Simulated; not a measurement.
Reaction (ligand exchange at a Ga–C bond): `[SiH3]B[CH2][GaH2]` + `[CH3][AlH][SH]` → `[CH3][AlH][S][GaH2]` + `CB[SiH3]`

Gas-phase electronic energies from the program, PBE0-D4/def2-TZVP geometries. CBS: MP2 limit from def2 TZ/QZ plus the TZ coupled-cluster correction, frozen cores. This one scheme is used for every species. Functionals use def2-TZVPP. B3LYP here is the variant with VWN-RPA as its local correlation; programs differ in this. For Ga outer-core shells are correlated without core-valence functions, which leaves a few kJ/mol of doubt a bond. Scalar relativity is left out up to krypton. Each species was taken in one conformer, which may not be the lowest.

Task: Is it downhill or uphill in electronic energy at CCSD(T)/CBS, and by how much? (Best estimate.)

Result: the program gave: Downhill: ΔE = -17.4 kcal/mol.

Task: What do these levels give: r2SCAN-D4, BHLYP-D4, B3LYP, LC-ωPBE, CCSD/def2-SVP, MP2/def2-TZVPP? (An estimate is asked.)

Result: the program gave: r2SCAN-D4 -18.0, BHLYP-D4 -20.1, B3LYP -19.4, LC-ωPBE -18.2, CCSD/def2-SVP -19.9, MP2/def2-TZVPP -16.8 kcal/mol.

Largest T1 diagnostic among the species: 0.013.

The D4 term adds +1.1 kcal/mol with B3LYP and +0.6 kcal/mol with PBE0; it sums over pairs of atoms, weighted by their polarisabilities, and B3LYP, whose exchange is more repulsive, gets the larger term. At CCSD(T), def2-SVP lies −1.7 kcal/mol from the extrapolated value and def2-TZVPP +0.6 kcal/mol.

Wall-clock times of runs on species here (8 to 12 atoms): LC-wPBE/def2-TZVPP single point (3 runs), 1.8 to 3.9 s each; BHLYP-D4/def2-TZVPP single point (4 runs), 1.9 to 3.7 s each; CCSD(T)/def2-TZVPP single point (4 runs), 40 to 73 s each; PBE0-D4/def2-TZVP vibrational analysis (4 runs), 93 s to 2.4 min each. They ran on 2 to 4 threads of AMD EPYC 9R14 or Intel Xeon 6975P-C (where recorded). Some hosts were shared, and the program was a development build.
